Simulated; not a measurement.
Reactions of CH8O4Si2, SMILES `C[SiH](O)[Si](O)(O)O`.

Calculated with an electronic-structure code (gas phase, PBE0-D4/def2-TZVP geometries, no zero-point term in ΔE). CBS: MP2 limit from def2 TZ/QZ plus the TZ coupled-cluster correction, frozen cores. This one scheme is used for every species, atoms too. Functionals use def2-TZVPP. B3LYP here is the variant with VWN-RPA as its local correlation; programs differ in this. No spin–orbit coupling; open shells (•) take unrestricted orbitals. Spin–orbit coupling would lower the free atoms: a little for C, O, Si. One conformer a species, not always the lowest.

| reaction | B3LYP-D4 (eV) | PBE-D4 (eV) | CCSD(T)/CBS(def2) (eV) |
| --- | --- | --- | --- |
| `C[SiH](O)[Si](O)(O)O` → `CO[Si](O)(O)O[SiH3]` | -0.56 | -0.20 | -0.53 |
| `C[SiH](O)[Si](O)(O)O` + `O[SiH2]O` → `O[SiH2]O[Si](O)(O)O` + `C[SiH2]O` | -1.59 | -1.30 | -1.64 |
| `C[SiH](O)[Si](O)(O)O` → C• + 8 H• + 4 O• + 2 Si• | 60.50 | 61.46 | 61.14 |
| `C[SiH](O)[Si](O)(O)O` + `C[Si](O)(O)O` → `C[SiH](O)O[Si](C)(O)O` + `O[SiH](O)O` | -1.53 | -1.26 | -1.58 |
| `C[SiH](O)[Si](O)(O)O` + `O[SiH2]O` → `C[SiH](O)O[SiH2]O` + `O[SiH](O)O` | -1.54 | -1.27 | -1.60 |
| `C[SiH](O)[Si](O)(O)O` → `O[SiH](O)O` + `C[Si]O` | 1.70 | 1.82 | 1.71 |
| `C[SiH](O)[Si](O)(O)O` + NH₃ → `N[Si](O)(O)O` + `C[SiH2]O` | -0.83 | -0.64 | -0.91 |
| `C[SiH](O)[Si](O)(O)O` + H–F → `O[SiH](F)[Si](O)(O)O` + CH₄ | -1.64 | -1.48 | -1.56 |
| `C[SiH](O)[Si](O)(O)O` → `C[SiH](O)O` + `O[Si]O` | 1.18 | 1.28 | 1.21 |
| `C[SiH](O)[Si](O)(O)O` + H–F → `O[Si](O)(O)F` + `C[SiH2]O` | -1.76 | -1.50 | -1.80 |

Largest T1 diagnostic: 0.015, for `O[Si]O`.

Wall-clock times of runs on species here (2 to 18 atoms): PBE-D4/def2-TZVPP single point (18 runs), 0.2 to 7.5 s each on 2 to 4 threads, plus one NVIDIA H100 GPU for 6 of the runs; PBE0-D4/def2-TZVP vibrational analysis (12 runs), 1.2 s to 2.1 min each on 2 to 4 threads. They ran on various AMD EPYC and Arm Neoverse processors (where recorded). Some hosts and some GPUs were shared, so the times are rough. The program was a development build.
